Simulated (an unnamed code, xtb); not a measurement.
# Relative energy of two isomers of C4H7NSSi

We compare a, `Nc1ccsc1[SiH3]`, a singlet, with b, `Nc1csc([SiH3])c1`, a singlet. Both are isolated molecules in the gas phase, relaxed with PBE-D3(BJ)/def2-SVP; the shapes shown needn't be the lowest conformers.

a (Å):

```yaml
atoms:
  - { symbol: C, position_ang: [0.1097, 0.4465, -2.2462] }
  - { symbol: C, position_ang: [-0.3374, -0.6347, -3.0831] }
  - { symbol: C, position_ang: [-0.0470, -1.8755, -2.5548] }
  - { symbol: C, position_ang: [0.7361, -0.0047, -1.0717] }
  - { symbol: N, position_ang: [-0.0221, 1.7802, -2.6152] }
  - { symbol: S, position_ang: [0.7705, -1.7548, -1.0415] }
  - { symbol: Si, position_ang: [1.4887, 1.0144, 0.2888] }
  - { symbol: H, position_ang: [0.0440, 2.4545, -1.8490] }
  - { symbol: H, position_ang: [-0.8111, 1.9819, -3.2315] }
  - { symbol: H, position_ang: [-0.8503, -0.4873, -4.0442] }
  - { symbol: H, position_ang: [-0.2767, -2.8588, -2.9836] }
  - { symbol: H, position_ang: [1.4032, 0.2850, 1.6011] }
  - { symbol: H, position_ang: [2.9309, 1.3805, 0.0476] }
  - { symbol: H, position_ang: [0.7175, 2.3102, 0.3915] }
```

b (Å):

| atom | x (Å) | y (Å) | z (Å) |
| --- | --- | --- | --- |
| C | -0.7076 | 0.8744 | -2.2892 |
| C | -1.1675 | -0.4318 | -2.4404 |
| C | 1.0453 | -0.3479 | -1.2552 |
| C | 0.5580 | 0.9055 | -1.6080 |
| N | -1.3328 | 2.0193 | -2.7838 |
| S | -0.0614 | -1.5861 | -1.7727 |
| Si | 2.6488 | -0.7257 | -0.3683 |
| H | -2.3313 | 1.9143 | -2.9719 |
| H | -1.1498 | 2.8664 | -2.2422 |
| H | -2.0955 | -0.7666 | -2.9194 |
| H | 2.4094 | -1.4718 | 0.9172 |
| H | 3.3141 | 0.5875 | -0.0610 |
| H | 3.5720 | -1.5610 | -1.2147 |
| H | 1.0990 | 1.8388 | -1.3911 |

Runs give these differences E(b) − E(a): GFN2-xTB +0.86 kcal/mol; HF/STO-3G −0.64 kcal/mol (at GFN2-xTB geometries); r2SCAN-D4/def2-SVP +1.97 kcal/mol (at GFN2-xTB geometries).

Problem. Which of the two would you expect CCSD(T)/def2-SVP + ΔMP2/def2-TZVPP electronic energies to favour?

Solution. Too close to call at this level: CCSD(T)/def2-SVP + ΔMP2/def2-TZVPP gives E(b) − E(a) = +1.39 kcal/mol.

How the difference moves with the method:

```tsv
level	geometry	E(b) − E(a) (kcal/mol)	departure from the last row (kcal/mol)	job, with rough time for the two
GFN2-xTB	GFN2-xTB	+0.86	−0.53	optimisation
HF/STO-3G	GFN2-xTB	−0.64	−2.03	single point, 1.2 s
r2SCAN-D4/def2-SVP	GFN2-xTB	+1.97	+0.58	single point, 7.2 s
PBE-D3(BJ)/def2-SVP	PBE-D3(BJ)/def2-SVP	+2.03	+0.64	optimisation, 52 s
HF/def2-SVP	PBE-D3(BJ)/def2-SVP	+1.33	−0.06	part of the CCSD(T) run
MP2/def2-SVP	PBE-D3(BJ)/def2-SVP	+1.18	−0.21	part of the CCSD(T) run
CCSD(T)/def2-SVP	PBE-D3(BJ)/def2-SVP	+1.44	+0.04	single point
CCSD(T)/def2-SVP + ΔMP2/def2-TZVPP	PBE-D3(BJ)/def2-SVP	+1.39		single point, 97 s
```

As drawn, both hold the same kinds of bond in the same numbers.

HF/STO-3G puts the two in the other order. The largest departure from CCSD(T)/def2-SVP + ΔMP2/def2-TZVPP is that of HF/STO-3G, 2.03 kcal/mol. The last row adds to CCSD(T) the change of the MP2 difference between the two basis sets, here −0.04 kcal/mol.

With thermal terms from frequencies at re-optimised GFN2-xTB minima (ideal gas, soft modes damped towards free rotors, one conformer each, 298.15 K, 1 atm): on the last row, ΔE + ΔZPE = +1.34, ΔH = +1.39, ΔG = +1.26 kcal/mol.

The correlated steps freeze 15 core orbitals. Run with the unnamed code, xtb 6.7.1; the last row on 2 threads of Intel(R) Xeon(R) Platinum 8488C (Sapphire Rapids) on a shared host.
